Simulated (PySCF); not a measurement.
Method: PBE0-D3(BJ)/def2-SVP geometry optimisation, gas phase (PySCF). One conformer each, none proved a minimum here. Atom numbers follow the mapped SMILES. The geometries of the anions come from a basis without diffuse functions.

Question: Rank these C–C bonds from shortest to longest.
A. C4–C5 in `[CH:1]1=[CH:2][GeH2:3][CH:4]=[CH:5]1`
B. C1–C2 in `[CH2:1]1[CH2:2][N:3]([CH:4]2[CH2:5][CH2:6]2)[SiH2:7][NH:8]1` with C2–N3–C4–C5 144°, N8–C1–C2–N3 36°, C1–C2–N3–C4 167°, N3–C4–C5–C6 -110°, C2–N3–Si7–N8 6°
C. C2–C3 in `[CH3:1][CH:2]([CH3:3])[O:4][SiH2:5][CH2:6][SiH3:7]` with C1–C2–O4–Si5 -84°, C2–O4–Si5–C6 -164°, O4–Si5–C6–Si7 38°

Answer: A (1.348 Å), C (1.516 Å), B (1.529 Å).

- 1.348 Å: drawn double, both ends alkene CH carbon, in a 5-membered ring
- 1.516 Å: drawn single, sp3 carbon bound to oxygen to methyl carbon
- 1.529 Å: drawn single, both ends sp3 carbon bound to nitrogen, in a 5-membered ring

Question: Order these C–C–C angles, narrowest first.
A. C5–C4–C6 in `[CH2:1]1[CH2:2][N:3]([CH:4]2[CH2:5][CH2:6]2)[SiH2:7][NH:8]1` with C2–N3–C4–C5 144°, N8–C1–C2–N3 36°, C1–C2–N3–C4 167°, N3–C4–C5–C6 -110°, C2–N3–Si7–N8 6°
B. C1–C2–C3 in `[CH3:1][CH:2]([CH3:3])[O:4][SiH2:5][CH2:6][SiH3:7]` with C1–C2–O4–Si5 -84°, C2–O4–Si5–C6 -164°, O4–Si5–C6–Si7 38°
C. C1–C5–C4 in `[CH:1]1=[CH:2][GeH2:3][CH:4]=[CH:5]1`

Answer: A (59.9°), B (112.7°), C (118.0°).

Timing: 3 timed runs behind this (PBE0-D3(BJ)/def2-SVP geometry optimisation; inputs of 11 to 21 atoms) took 29 s to 7 min of wall time each, on one thread of various Arm Neoverse and Intel Xeon processors. The hosts were shared with other jobs.
